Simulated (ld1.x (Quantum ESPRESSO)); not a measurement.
## Ce (Z = 58): ultrasoft pseudisation with LDA (PZ), scalar-relativistic reference atom.

Input for ld1.x (Quantum ESPRESSO) 7.5:

```
&input
   title='Ce', zed=58., rel=1, dft='PZ', iswitch=3,
   config='[Xe] 4f1 5d1 6s1 6p1',
   nld=4, rlderiv=3.70, eminld=-4.0, emaxld=5.0, deld=0.02
 /
 &inputp
   pseudotype=3, tm=.true., lloc=-2, rcloc=2.15,
   nlcc=.true., rcore=0.50,
   which_augfun='PSQ', rmatch_augfun_nc=.true.,
   file_pseudopw='Ce.UPF', file_wfcaegen='ae.wfc', file_wfcncgen='nc.wfc', file_beta='beta', file_chi='chi', file_wfcusgen='us.wfc'
 /
8
6S  1  0   1.00   0.00  3.05  3.40  0.0
6S  1  0   0.00   1.95  3.05  3.40  0.0
5P  2  1   6.00   0.00  2.50  3.35  0.0
6P  3  1   1.00   0.00  2.50  3.35  0.0
5D  3  2   1.00   0.00  2.40  3.25  0.0
5D  3  2   0.00   0.05  2.40  3.25  0.0
4F  4  3   1.00   0.00  0.85  1.00  0.0
4F  4  3   0.00  -0.05  0.85  1.00  0.0
 &test
   configts(1)='4f1 5p6 5d1 6s1 6p1'
 /
```

Command:

```bash
ld1.x < Ce.in > Ce.out
```

Output (shortened: banner, matrices, multipoles, cross overlaps and the repeated all-electron block are left out):

```
[... start of the log left out ...]
      Integrated core pseudo-charge :  23.83
      Wfc-us  6S rcutus= 3.369  Estimated cut-off energy=    10.74 Ry
      Wfc-us  6S rcutus= 3.369  Estimated cut-off energy=     7.62 Ry
      Wfc-us  5P rcutus= 3.369  Estimated cut-off energy=     7.82 Ry
      Wfc-us  6P rcutus= 3.369  Estimated cut-off energy=    14.68 Ry
      Wfc-us  5D rcutus= 3.286  Estimated cut-off energy=    10.72 Ry
      Wfc-us  5D rcutus= 3.286  Estimated cut-off energy=    12.97 Ry
      Wfc-us  4F rcutus= 0.990  Estimated cut-off energy=   158.13 Ry
      Wfc-us  4F rcutus= 0.990  Estimated cut-off energy=   159.71 Ry

     Q pseudized with Bessel functions
     Expected ecutrho=     938.8425 due to l1=  3   l2=  3

       Warning: n=1, l=0 expected 0 nodes, found 1
       Setting wfc to zero for this iteration
       (This warning will only be printed once per wavefunction)

       Zero norm: self consistency problem; state:  4 (l=  0, j=0.0)

     ------------------- End of pseudopotential generation -------------------

     Computing logarithmic derivative in   3.69998

       Warning: n=2, l=1 expected 0 nodes, found 2
       Setting wfc to zero for this iteration
       (This warning will only be printed once per wavefunction)

       Zero norm: self consistency problem; state:  2 (l=  1, j=0.0)
       Zero norm: self consistency problem; state:  4 (l=  0, j=0.0)

 %%%%%%%%%%%%%%%%%%%%%%%%%%%%%%%%%%%%%%%%%%%%%%%%%%%%%%%%%%%%%%%%%%%%%%%%%%%%%%
     Error in routine chargeps (1):
     negative rho
 %%%%%%%%%%%%%%%%%%%%%%%%%%%%%%%%%%%%%%%%%%%%%%%%%%%%%%%%%%%%%%%%%%%%%%%%%%%%%%

     stopping ...
```

The run stopped because the pseudo-density turned negative during the self-consistent test, most likely because a state had been found with a wrong node count and its wave set to zero before.

The run took about 0.67 s on one core of a shared server CPU.
